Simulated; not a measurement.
Minus the highest occupied eigenvalue as an estimate of the ionisation energy, Sg to Sg15+. The LB94 potential has the -1/r tail that LDA and GGA lack but no energy functional. Method: non-relativistic Kohn-Sham, LB94 model potential, spin-polarised, spherical densities, point nucleus; open shells are filled with parallel spins first (spin-orbit coupling, left out, can overturn this in heavy ions); relativity is left out, which matters for an element this heavy; computed with a radial shooting solver on a logarithmic mesh with Libxc functionals.

species,configuration,HOMO,-e(HOMO) (eV),<r> (bohr),"IE, NIST (eV)",kind
Sg,[Rn] 5f14 6d4 7s2,7s down,6.917,3.73,7.8,semi-emp.
Sg+,[Rn] 5f14 6d3 7s2,7s down,14.293,3.32,17.1,semi-emp.
Sg2+,[Rn] 5f14 6d3 7s1,7s up,22.699,3.09,25.8,semi-emp.
Sg3+,[Rn] 5f14 6d3,6d up,38.005,1.91,35.5,semi-emp.
Sg4+,[Rn] 5f14 6d2,6d up,49.923,1.83,47.2,semi-emp.
Sg5+,[Rn] 5f14 6d1,6d up,62.606,1.76,59.3,semi-emp.
Sg6+,[Rn] 5f14,6p,110.39,1.40,109,theory
Sg7+,[Rn] 5f13,6p down,128.13,1.37,122,theory
Sg8+,[Rn] 5f12,6p down,146.46,1.33,152,theory
Sg9+,[Rn] 5f11,6p down,165.34,1.30,170,theory
Sg10+,[Rn] 5f10,6p down,184.76,1.28,200,theory
Sg11+,[Rn] 5f9,6p down,204.67,1.25,224,theory
Sg12+,[Rn] 5f8,6p down,225.06,1.23,251,theory
Sg13+,[Rn] 5f7,6p down,245.91,1.21,285,theory
Sg14+,[Rn] 5f6,6p down,267.86,1.18,306,theory
Sg15+,[Rn] 5f5,6p down,290.28,1.16,339,theory

Reference values: NIST Atomic Spectra Database (exp. = measured, semi-emp. = semi-empirical, theory = theoretical value adopted there). Relativity is left out here, which matters for elements this heavy. Open shells are spherical and high-spin; term and fine-structure splittings are not resolved.

Timing: 16 timed runs behind this needed 0.32 to 5.8 s of wall time each (median 0.35 s), on one thread (processor not recorded).
